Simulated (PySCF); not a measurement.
Ga(F)2(OH)(NH3) (F₂GaH₄NO), SMILES N.[F][Ga]([F])[OH] (of its parts, which are bonded in the computed structure), neutral, multiplicity 1. Atoms are numbered in the order given.

```xyz
9

Ga     0.0057    -0.1918     0.0000
F      0.9342    -0.4695    -1.4751
F      0.9342    -0.4695     1.4751
O     -1.7617    -0.4757     0.0000
H     -2.0332    -1.3975     0.0000
N     -0.0795     1.8555     0.0000
H      0.3766     2.2362     0.8298
H      0.3766     2.2362    -0.8298
H     -1.0606     2.1391     0.0000
```

Coordinates come from a PBE0-D3(BJ)/def2-SVP optimisation. The structure was generated by enumeration; whether it is a known compound was not checked. One conformer was computed; it need not be the lowest.

Calculation: B3LYP/pcSseg-1 (PySCF).

GIAO shieldings, no solvent; atoms alike by connectivity are averaged. δ = σ(ref) − σ: ¹⁹F against CFCl3 (σ = 161.7 ppm); ¹⁷O against H2O (σ = 333.8 ppm); ¹H against TMS (σ = 31.68 ppm); ¹⁵N against NH3 (σ = 265.5 ppm), references at their B3LYP-D3(BJ)/def2-TZVP geometries, non-relativistic.

### Question
Estimate the chemical shifts. (An estimate is asked for; the answer gives what the named calculation found.)

### Answer

| nucleus | atoms | count | δ (ppm) |
|---|---|---|---|
| ¹⁹F | F2, F3 | 2 | -209.4 |
| ¹⁷O | O4 | 1 | 9.9 |
| ¹H | H7, H8, H9 | 3 | 2.41 |
| ¹H | H5 | 1 | 0.71 |
| ¹⁵N | N6 | 1 | 35.0 |
